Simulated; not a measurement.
Reactions of `CCCC(N)=O`.

Calculated with an electronic-structure code (gas phase, PBE0-D4/def2-TZVP geometries, no zero-point term in ΔE). CCSD(T)/CBS adds triple-zeta CCSD(T) − MP2 to the extrapolated MP2 energy (def2 sets, frozen cores). This one scheme is used for every species. Functionals use def2-TZVPP. Triplets are unrestricted, without spin–orbit coupling. For Se outer-core shells are correlated without core-valence functions, which leaves a few kJ/mol of doubt a bond. Scalar relativity is left out up to krypton. One conformer a species, not always the lowest.

```
                                                              reaction  CCSD(T)/CBS(def2) (eV)
                                           `CCCC(N)=O` → `CC(C)C(N)=O`                       ?
                                   `CCCC(N)=O` + H₂ → `CC(N)=O` + `CC`                   -0.60
`CCCC(N)=O` + `[OH][Al]([Cl])[Cl]` → `CC[O][Al]([Cl])[Cl]` + `CC(N)=O`                    0.49
                      `CCCC(N)=O` + `CC[SeH]` → `CC[Se]C` + `CCC(N)=O`                       ?
                 `CCCC(N)=O` + `CN[SiH3]` → `CN(C)[SiH3]` + `CCC(N)=O`                    0.29
                          `CCCC(N)=O` → `[CH2]` (triplet) + `CCC(N)=O`                    4.51
                                     `CCCC(N)=O` + H₂ → `CCCC=O` + NH₃                    0.08
```

Task: Fill in the missing values. (Estimate.)

Result: The calculation gave: `CCCC(N)=O` → `CC(C)C(N)=O`: -0.05 eV; `CCCC(N)=O` + `CC[SeH]` → `CC[Se]C` + `CCC(N)=O`: +0.01 eV.

Largest T1 diagnostic: 0.014, for `CC(N)=O`.

Wall times of runs on species here (2 to 15 atoms): PBE0-D4/def2-TZVPP single point (15 runs), 0.05 to 5.5 s each on 2 to 4 threads, plus one NVIDIA H100 GPU for 2 of the runs; PBE0-D4/def2-TZVP vibrational analysis (14 runs), 0.15 s to 3.1 min each on 2 to 4 threads, plus one NVIDIA H100 GPU for 2 of the runs. They ran on various AMD EPYC, Arm Neoverse and Intel Xeon processors (where recorded). Some hosts and some GPUs were shared with other jobs. The program was a development build.
